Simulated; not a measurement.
Input (wB97X-V/def2-TZVP):

Input:
```yaml
crystal:
  periodic: [false, false, false]
  atoms:
    - {symbol: C, position_ang: [-0.54064325, 1.41468999, -0.48614084]}
    - {symbol: C, position_ang: [-0.43704440, -0.10242480, -0.34212111]}
    - {symbol: C, position_ang: [-1.75089466, -0.70538931, 0.15267295]}
    - {symbol: C, position_ang: [0.71529111, -0.50364509, 0.58175261]}
    - {symbol: N, position_ang: [2.00848974, -0.06949782, 0.05015362]}
    - {symbol: H, position_ang: [0.40885706, 1.84074579, -0.80717247]}
    - {symbol: H, position_ang: [-0.80693659, 1.87040970, 0.47225786]}
    - {symbol: H, position_ang: [-1.31117003, 1.68830424, -1.20997839]}
    - {symbol: H, position_ang: [-0.22181117, -0.52619472, -1.33209148]}
    - {symbol: H, position_ang: [-1.69580570, -1.79451270, 0.21456343]}
    - {symbol: H, position_ang: [-2.57649196, -0.44767404, -0.51323277]}
    - {symbol: H, position_ang: [-1.99918684, -0.32620873, 1.14811052]}
    - {symbol: H, position_ang: [0.66177233, -1.58799044, 0.76016614]}
    - {symbol: H, position_ang: [0.57337133, -0.01794526, 1.55245904]}
    - {symbol: H, position_ang: [2.23725836, -0.58896161, -0.79009123]}
    - {symbol: H, position_ang: [2.75046224, -0.24287219, 0.71695243]}
basis:
  gaussian:
    orbitals: def2-TZVP
hamiltonian:
  xc: {name: wB97X-V}
relax: {f_tol: 0.003, max_steps: 100}
```

Output:

```
Functional definition: wB97X-V
integrals: 0.19 GiB planned
1359 factors; their error is unknown
integrals: 0.23 GiB planned
459 factors; integrals over basis functions are off by at most 3.4e-7 eV
0.35 GiB of the device are held for the grids
1.45 GiB of device memory are held for the factors and their scratch space
mean field: 1.35 GiB planned
mean field evaluation 1: about -5811.5895 eV, gradient 5.6e1 eV
mean field evaluation 2: about -5814.2450 eV, gradient 4.4e1 eV
mean field evaluation 4: about -5818.3179 eV, gradient 1.8e0 eV
mean field evaluation 8: about -5818.3345 eV, gradient 9.9e-2 eV
mean field evaluation 16: about -5818.2944 eV, gradient 1.9e-4 eV
mean field -5818.29441755 eV, -213.8183760633 hartree, gradient 7.0e-5 eV, S^2 0.000000; 0 other end points of the search recorded, 0 dependent functions left out
the calculation of the forces begins
reference -5818.29441539 eV, -213.8183759840 hartree; 21, 21 occupied and 200, 200 virtual orbitals, 1359 factors
relax step   1: F+E_penalty+E_count = -5818.29441755 eV  Δ(F+E_penalty+E_count) = +0.000e0 eV  max|allowed force component| = 8.718e-2 eV/Å  Δτ_max = 0.0000 Å  (29 SCF iters, accepted)
these checks for a lower state are left out or cut short: starts, cluster_reference, orbital_swaps, neighbouring_geometries, increment
integrals: 0.19 GiB planned
1359 factors; their error is unknown
integrals: 0.23 GiB planned
459 factors; integrals over basis functions are off by at most 3.5e-7 eV
0.35 GiB of the device are held for the grids
1.45 GiB of device memory are held for the factors and their scratch space
mean field: 1.35 GiB planned
mean field -5818.29582618 eV, -213.8184278296 hartree, gradient 1.3e-5 eV, S^2 0.000000; 0 other end points of the search recorded, 0 dependent functions left out
the calculation of the forces begins
reference -5818.29582402 eV, -213.8184277503 hartree; 21, 21 occupied and 200, 200 virtual orbitals, 1359 factors
relax step   2: F+E_penalty+E_count = -5818.29582618 eV  Δ(F+E_penalty+E_count) = -1.409e-3 eV  max|allowed force component| = 5.142e-2 eV/Å  Δτ_max = 0.0077 Å  (33 SCF iters, accepted)
these checks for a lower state are left out or cut short: starts, cluster_reference, orbital_swaps, neighbouring_geometries, increment
integrals: 0.19 GiB planned
1359 factors; their error is unknown
integrals: 0.23 GiB planned
459 factors; integrals over basis functions are off by at most 3.5e-7 eV
0.35 GiB of the device are held for the grids
1.45 GiB of device memory are held for the factors and their scratch space
mean field: 1.35 GiB planned
mean field evaluation 32: about -5818.2960 eV, gradient 1.3e-5 eV
mean field -5818.29595995 eV, -213.8184327455 hartree, gradient 1.3e-5 eV, S^2 0.000000; 0 other end points of the search recorded, 0 dependent functions left out
the calculation of the forces begins
reference -5818.29595779 eV, -213.8184326662 hartree; 21, 21 occupied and 200, 200 virtual orbitals, 1359 factors
relax step   3: F+E_penalty+E_count = -5818.29595995 eV  Δ(F+E_penalty+E_count) = -1.338e-4 eV  max|allowed force component| = 7.123e-3 eV/Å  Δτ_max = 0.0033 Å  (33 SCF iters, accepted)
these checks for a lower state are left out or cut short: starts, cluster_reference, orbital_swaps, neighbouring_geometries, increment
integrals: 0.19 GiB planned
1359 factors; their error is unknown
integrals: 0.23 GiB planned
459 factors; integrals over basis functions are off by at most 3.5e-7 eV
0.35 GiB of the device are held for the grids
1.45 GiB of device memory are held for the factors and their scratch space
mean field: 1.35 GiB planned
mean field -5818.29596653 eV, -213.8184329875 hartree, gradient 1.3e-5 eV, S^2 0.000000; 0 other end points of the search recorded, 0 dependent functions left out
the calculation of the forces begins
reference -5818.29596438 eV, -213.8184329082 hartree; 21, 21 occupied and 200, 200 virtual orbitals, 1359 factors
relax step   4: F+E_penalty+E_count = -5818.29596653 eV  Δ(F+E_penalty+E_count) = -6.585e-6 eV  max|allowed force component| = 3.901e-3 eV/Å  Δτ_max = 0.0013 Å  (33 SCF iters, accepted)
these checks for a lower state are left out or cut short: starts, cluster_reference, orbital_swaps, neighbouring_geometries, increment
integrals: 0.19 GiB planned
1359 factors; their error is unknown
integrals: 0.23 GiB planned
459 factors; integrals over basis functions are off by at most 3.5e-7 eV
0.35 GiB of the device are held for the grids
1.45 GiB of device memory are held for the factors and their scratch space
mean field: 1.36 GiB planned
mean field -5818.29596959 eV, -213.8184330999 hartree, gradient 1.3e-5 eV, S^2 0.000000; 0 other end points of the search recorded, 0 dependent functions left out
the calculation of the forces begins
reference -5818.29596743 eV, -213.8184330206 hartree; 21, 21 occupied and 200, 200 virtual orbitals, 1359 factors
relax step   5: F+E_penalty+E_count = -5818.29596959 eV  Δ(F+E_penalty+E_count) = -3.059e-6 eV  max|allowed force component| = 1.468e-3 eV/Å  Δτ_max = 0.0017 Å  (33 SCF iters, accepted)
integrals: 0.19 GiB planned
1359 factors; their error is unknown
integrals: 0.23 GiB planned
459 factors; integrals over basis functions are off by at most 3.5e-7 eV
0.35 GiB of the device are held for the grids
1.45 GiB of device memory are held for the factors and their scratch space
mean field: 1.36 GiB planned
mean field evaluation 64: about -5818.2960 eV, gradient 3.1e-2 eV
mean field -5818.29596959 eV, -213.8184330999 hartree, gradient 1.3e-5 eV, S^2 0.000000; 1 other end points of the search recorded, 0 dependent functions left out
the calculation of the forces begins
reference -5818.29596743 eV, -213.8184330206 hartree; 21, 21 occupied and 200, 200 virtual orbitals, 1359 factors
Total energy: -5818.29596743 eV, -213.8184330206 hartree
Atom 0 at    -0.540679     1.413324    -0.484950 Å, force    -0.000354     0.000397     0.000499 eV/Å
Atom 1 at    -0.434897    -0.104162    -0.346768 Å, force    -0.000480     0.000177    -0.000071 eV/Å
Atom 2 at    -1.748421    -0.705192     0.151175 Å, force    -0.000274     0.000037     0.000237 eV/Å
Atom 3 at     0.714138    -0.501438     0.581527 Å, force    -0.001468    -0.000627     0.001458 eV/Å
Atom 4 at     2.006215    -0.069257     0.047276 Å, force     0.000612     0.000414    -0.000631 eV/Å
Atom 5 at     0.410355     1.843430    -0.805466 Å, force     0.000643    -0.000014    -0.000186 eV/Å
Atom 6 at    -0.808060     1.863581     0.478829 Å, force    -0.000052    -0.000331    -0.000090 eV/Å
Atom 7 at    -1.314389     1.688919    -1.208635 Å, force    -0.000201    -0.000120    -0.000456 eV/Å
Atom 8 at    -0.217449    -0.528154    -1.338998 Å, force     0.000040     0.000314     0.000939 eV/Å
Atom 9 at    -1.695328    -1.797105     0.210908 Å, force     0.000212    -0.000463    -0.000248 eV/Å
Atom 10 at    -2.577719    -0.442771    -0.512542 Å, force    -0.000354     0.000288    -0.000327 eV/Å
Atom 11 at    -1.990475    -0.325178     1.150814 Å, force     0.000295    -0.000074    -0.000120 eV/Å
Atom 12 at     0.663123    -1.587374     0.764719 Å, force     0.000390    -0.000020    -0.000308 eV/Å
Atom 13 at     0.568362    -0.008442     1.551357 Å, force     0.000348     0.000338    -0.000761 eV/Å
Atom 14 at     2.233815    -0.598688    -0.787747 Å, force     0.000335    -0.000129     0.000158 eV/Å
Atom 15 at     2.746928    -0.240660     0.716759 Å, force     0.000307    -0.000186    -0.000092 eV/Å
Dipole moment:     0.069410    -0.266669     0.035904 e Å
```
